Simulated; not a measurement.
Relaxation of [BH3]+ (intended: bonds B1–H2, B1–H3, B1–H4; every atom displaced at random, sigma 0.40 A). Method: PBE/cc-pVDZ, unrestricted.

Input:
```yaml
crystal:
  periodic: [false, false, false]
  atoms:
    - { symbol: B, position_ang: [0.4134, 0.4601, 0.2946] }
    - { symbol: H, position_ang: [-0.9072, 0.2551, -0.4303] }
    - { symbol: H, position_ang: [0.2586, -1.0019, 0.724] }
    - { symbol: H, position_ang: [0.2352, 0.2867, -0.5883] }
basis:
  gaussian: { orbitals: cc-pVDZ }
hamiltonian:
  xc: pbe
total_charge: 1
magnetization:
  spin_polarized: true
  initial_magnetization: 1
relax:
  f_tol: 0.004
  max_steps: 150
  escape_saddle: false
```

Output:

```
[...]
integrals: 0.00 GiB planned
328 factors; their error is unknown
mean field: 0.06 GiB planned
mean field -709.75450518 eV, -26.0829969765 hartree, gradient 8.0e-6 eV, S^2 0.754434; 0 other end points of the search recorded, 0 dependent functions left out
the calculation of the forces begins
reference -709.75453167 eV, -26.0829979501 hartree; 4, 3 occupied and 25, 26 virtual orbitals, 328 factors
relax step   3: F+E_penalty+E_count = -709.75450518 eV  Δ(F+E_penalty+E_count) = -1.167e0 eV  max|allowed force component| = 1.932e0 eV/Å  Δτ_max = 0.1981 Å  (27 SCF iters, accepted)
these checks for a lower state are left out or cut short: starts, cluster_reference, orbital_swaps, neighbouring_geometries, increment
integrals: 0.00 GiB planned
328 factors; their error is unknown
mean field: 0.06 GiB planned
mean field -710.09443996 eV, -26.0954893491 hartree, gradient 1.9e-5 eV, S^2 0.753772; 0 other end points of the search recorded, 0 dependent functions left out
the calculation of the forces begins
reference -710.09446663 eV, -26.0954903293 hartree; 4, 3 occupied and 25, 26 virtual orbitals, 328 factors
relax step   4: F+E_penalty+E_count = -710.09443996 eV  Δ(F+E_penalty+E_count) = -3.399e-1 eV  max|allowed force component| = 8.759e-1 eV/Å  Δτ_max = 0.1947 Å  (25 SCF iters, accepted)
these checks for a lower state are left out or cut short: starts, cluster_reference, orbital_swaps, neighbouring_geometries, increment
integrals: 0.00 GiB planned
328 factors; their error is unknown
mean field: 0.06 GiB planned
mean field evaluation 64: about -710.1679 eV, gradient 1.6e-2 eV
mean field -710.14789567 eV, -26.0974538102 hartree, gradient 1.8e-5 eV, S^2 0.753402; 0 other end points of the search recorded, 0 dependent functions left out
the calculation of the forces begins
reference -710.14792247 eV, -26.0974547952 hartree; 4, 3 occupied and 25, 26 virtual orbitals, 328 factors
relax step   5: F+E_penalty+E_count = -710.14789567 eV  Δ(F+E_penalty+E_count) = -5.346e-2 eV  max|allowed force component| = 5.459e-1 eV/Å  Δτ_max = 0.0530 Å  (26 SCF iters, accepted)
these checks for a lower state are left out or cut short: starts, cluster_reference, orbital_swaps, neighbouring_geometries, increment
integrals: 0.00 GiB planned
328 factors; their error is unknown
mean field: 0.06 GiB planned
mean field -710.17845464 eV, -26.0985768318 hartree, gradient 1.5e-5 eV, S^2 0.753485; 0 other end points of the search recorded, 0 dependent functions left out
the calculation of the forces begins
reference -710.17848141 eV, -26.0985778154 hartree; 4, 3 occupied and 25, 26 virtual orbitals, 328 factors
relax step   6: F+E_penalty+E_count = -710.17845464 eV  Δ(F+E_penalty+E_count) = -3.056e-2 eV  max|allowed force component| = 4.241e-1 eV/Å  Δτ_max = 0.0361 Å  (26 SCF iters, accepted)
these checks for a lower state are left out or cut short: starts, cluster_reference, orbital_swaps, neighbouring_geometries, increment
integrals: 0.00 GiB planned
328 factors; their error is unknown
mean field: 0.06 GiB planned
mean field -710.28992812 eV, -26.1026734064 hartree, gradient 9.7e-6 eV, S^2 0.753369; 0 other end points of the search recorded, 0 dependent functions left out
the calculation of the forces begins
reference -710.28995487 eV, -26.1026743898 hartree; 4, 3 occupied and 25, 26 virtual orbitals, 328 factors
relax step   7: F+E_penalty+E_count = -710.28992812 eV  Δ(F+E_penalty+E_count) = -1.115e-1 eV  max|allowed force component| = 1.298e0 eV/Å  Δτ_max = 0.1626 Å  (28 SCF iters, accepted)
these checks for a lower state are left out or cut short: starts, cluster_reference, orbital_swaps, neighbouring_geometries, increment
integrals: 0.00 GiB planned
328 factors; their error is unknown
mean field: 0.06 GiB planned
mean field -710.35339688 eV, -26.1050058404 hartree, gradient 1.4e-5 eV, S^2 0.753063; 0 other end points of the search recorded, 0 dependent functions left out
the calculation of the forces begins
reference -710.35342317 eV, -26.1050068066 hartree; 4, 3 occupied and 25, 26 virtual orbitals, 328 factors
relax step   8: F+E_penalty+E_count = -710.35339688 eV  Δ(F+E_penalty+E_count) = -6.347e-2 eV  max|allowed force component| = 2.582e0 eV/Å  Δτ_max = 0.1927 Å  (28 SCF iters, accepted)
these checks for a lower state are left out or cut short: starts, cluster_reference, orbital_swaps, neighbouring_geometries, increment
integrals: 0.00 GiB planned
328 factors; their error is unknown
mean field: 0.06 GiB planned
mean field evaluation 96: about -710.2607 eV, gradient 2.9e-3 eV
mean field -710.26066840 eV, -26.1015981316 hartree, gradient 2.9e-5 eV, S^2 0.753272; 0 other end points of the search recorded, 0 dependent functions left out
the calculation of the forces begins
reference -710.26069516 eV, -26.1015991152 hartree; 4, 3 occupied and 25, 26 virtual orbitals, 328 factors
relax step   9: F+E_penalty+E_count = -710.26066840 eV  Δ(F+E_penalty+E_count) = +9.273e-2 eV  max|allowed force component| = 1.594e0 eV/Å  Δτ_max = 0.1953 Å  (25 SCF iters, rejected (line search))
these checks for a lower state are left out or cut short: starts, cluster_reference, orbital_swaps, neighbouring_geometries, increment
integrals: 0.00 GiB planned
328 factors; their error is unknown
mean field: 0.06 GiB planned
mean field -710.44733973 eV, -26.1084581766 hartree, gradient 6.0e-6 eV, S^2 0.753057; 0 other end points of the search recorded, 0 dependent functions left out
the calculation of the forces begins
reference -710.44736625 eV, -26.1084591511 hartree; 4, 3 occupied and 25, 26 virtual orbitals, 328 factors
relax step  10: F+E_penalty+E_count = -710.44733973 eV  Δ(F+E_penalty+E_count) = -9.394e-2 eV  max|allowed force component| = 2.220e-1 eV/Å  Δτ_max = 0.0977 Å  (25 SCF iters, accepted)
these checks for a lower state are left out or cut short: starts, cluster_reference, orbital_swaps, neighbouring_geometries, increment
integrals: 0.00 GiB planned
328 factors; their error is unknown
mean field: 0.06 GiB planned
mean field -710.46613120 eV, -26.1091487504 hartree, gradient 3.3e-6 eV, S^2 0.753036; 0 other end points of the search recorded, 0 dependent functions left out
the calculation of the forces begins
reference -710.46615767 eV, -26.1091497232 hartree; 4, 3 occupied and 25, 26 virtual orbitals, 328 factors
relax step  11: F+E_penalty+E_count = -710.46613120 eV  Δ(F+E_penalty+E_count) = -1.879e-2 eV  max|allowed force component| = 1.824e-2 eV/Å  Δτ_max = 0.0683 Å  (26 SCF iters, accepted)
these checks for a lower state are left out or cut short: starts, cluster_reference, orbital_swaps, neighbouring_geometries, increment
integrals: 0.00 GiB planned
328 factors; their error is unknown
mean field: 0.06 GiB planned
mean field -710.46618188 eV, -26.1091506129 hartree, gradient 1.5e-5 eV, S^2 0.753026; 0 other end points of the search recorded, 0 dependent functions left out
the calculation of the forces begins
reference -710.46620835 eV, -26.1091515856 hartree; 4, 3 occupied and 25, 26 virtual orbitals, 328 factors
relax step  12: F+E_penalty+E_count = -710.46618188 eV  Δ(F+E_penalty+E_count) = -5.068e-5 eV  max|allowed force component| = 5.668e-3 eV/Å  Δτ_max = 0.0048 Å  (20 SCF iters, accepted)
these checks for a lower state are left out or cut short: starts, cluster_reference, orbital_swaps, neighbouring_geometries, increment
integrals: 0.00 GiB planned
328 factors; their error is unknown
mean field: 0.06 GiB planned
mean field -710.46618912 eV, -26.1091508788 hartree, gradient 1.6e-5 eV, S^2 0.753031; 0 other end points of the search recorded, 0 dependent functions left out
the calculation of the forces begins
reference -710.46621559 eV, -26.1091518516 hartree; 4, 3 occupied and 25, 26 virtual orbitals, 328 factors
relax step  13: F+E_penalty+E_count = -710.46618912 eV  Δ(F+E_penalty+E_count) = -7.237e-6 eV  max|allowed force component| = 2.308e-4 eV/Å  Δτ_max = 0.0012 Å  (19 SCF iters, accepted)
integrals: 0.00 GiB planned
328 factors; their error is unknown
mean field: 0.06 GiB planned
mean field evaluation 128: about -709.4474 eV, gradient 1.1e1 eV
mean field -710.46618912 eV, -26.1091508788 hartree, gradient 1.7e-5 eV, S^2 0.753031; 1 other end points of the search recorded, 0 dependent functions left out
the calculation of the forces begins
reference -710.46621559 eV, -26.1091518516 hartree; 4, 3 occupied and 25, 26 virtual orbitals, 328 factors
Total energy: -710.46621559 eV, -26.1091518516 hartree
Atom 0 at     0.079295    -0.133337     0.176822 Å, force    -0.000039     0.000001     0.000006 eV/Å
Atom 1 at    -0.948280     0.165131    -0.557480 Å, force    -0.000129    -0.000151     0.000107 eV/Å
Atom 2 at     0.481719    -0.810226     1.074467 Å, force    -0.000063     0.000131    -0.000178 eV/Å
Atom 3 at     0.387266     0.778433    -0.693808 Å, force     0.000231     0.000019     0.000065 eV/Å
Dipole moment:    -0.081184     0.136540    -0.181074 e Å
```

Vibrations at the relaxed geometry, end of the output:

```
these checks for a lower state are left out or cut short: stability, starts, cluster_reference, orbital_swaps, neighbouring_geometries, increment
integrals: 0.00 GiB planned
328 factors; their error is unknown
mean field: 0.06 GiB planned
mean field -710.46616638 eV, -26.1091500432 hartree, gradient 2.6e-6 eV, S^2 0.753034; 0 other end points of the search recorded, 0 dependent functions left out
the calculation of the forces begins
reference -710.46619316 eV, -26.1091510273 hartree; 4, 3 occupied and 25, 26 virtual orbitals, 328 factors
Total energy: -710.46621529 eV, -26.1091518408 hartree
Atom 0 at     0.079295    -0.133337     0.176822 Å, force    -0.000052     0.000012     0.000031 eV/Å
Atom 1 at    -0.948280     0.165131    -0.557480 Å, force    -0.000128    -0.000157     0.000103 eV/Å
Atom 2 at     0.481719    -0.810226     1.074467 Å, force    -0.000058     0.000129    -0.000194 eV/Å
Atom 3 at     0.387266     0.778433    -0.693808 Å, force     0.000238     0.000016     0.000060 eV/Å
Dipole moment:    -0.081185     0.136540    -0.181074 e Å
Vibrations: 461.63 839.56 991.45 1827.87 2196.89 2800.41 cm⁻¹, zero-point energy 0.565232 eV
```

Outcome: the intended bonds are there; minimum. <S²> = 0.75. Bonds are judged by distance (1.2 times the sum of covalent radii, 1.32 for bridging hydrogen, 1.5 where pieces are held stiffly; atoms across a flat four-ring of two O, N, S or halogen bridges, and doubly bridged s-block atoms, are not joined).
